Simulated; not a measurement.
The numbers below are computed, except where a source is named.
Ts, 117 electrons, occupied as [Rn] 5f14 6d10 7s2 7p5 (a chosen configuration; the ground configuration is not known). Code: a radial shooting solver on a logarithmic mesh with Libxc functionals. Model: scalar-relativistic Kohn-Sham, SCAN, spin-polarised, spherical densities, finite nucleus; open shells are filled with parallel spins first (spin-orbit coupling, left out, can overturn this in heavy ions); meta-GGA in the generalised Kohn-Sham scheme; Fermi nuclear charge, rms radius 6.13 fm (estimated from 0.836 A^(1/3) + 0.57 fm).

Normalised radial functions P(r) = r R(r), r in bohr:

r,6d down,7p down
0.0004298,0.0000,0.0007
0.0005919,0.0000,0.0012
0.0008086,0.0000,0.0019
0.001114,0.0001,0.0030
0.001533,0.0001,0.0048
0.002095,0.0003,0.0076
0.002885,0.0007,0.0120
0.003973,0.0015,0.0186
0.005428,0.0032,0.0281
0.007475,0.0071,0.0413
0.01029,0.0153,0.0578
0.01418,0.0319,0.0745
0.01937,0.0620,0.0840
0.02667,0.1137,0.0741
0.03673,0.1867,0.0312
0.05018,0.2571,-0.0409
0.0691,0.2670,-0.1058
0.09516,0.1306,-0.0873
0.13,-0.1459,0.0385
0.179,-0.3641,0.1508
0.2465,-0.1947,0.0532
0.3368,0.2999,-0.1694
0.4638,0.5242,-0.1546
0.6388,0.0226,0.1663
0.8727,-0.7230,0.3213
1.202,-1.0158,0.0211
1.655,-0.7465,-0.4505
2.261,-0.3528,-0.6705
3.114,-0.1020,-0.5799
4.288,-0.0172,-0.3410
5.858,-0.0018,-0.1359
8.067,-0.0001,-0.0326

6d down: eigenvalue -31.557 eV, 3 radial nodes at r = 0.112, 0.281, 0.645 bohr, <r> = 1.35 bohr, 90 % of the charge inside 1.96 bohr. 7p down: eigenvalue -5.945 eV, 5 radial nodes at r = 0.0425, 0.120, 0.266, 0.550, 1.22 bohr, <r> = 2.88 bohr, 90 % of the charge inside 4.29 bohr.

The run behind this took 0.84 s (wall time) on one thread (processor not recorded).
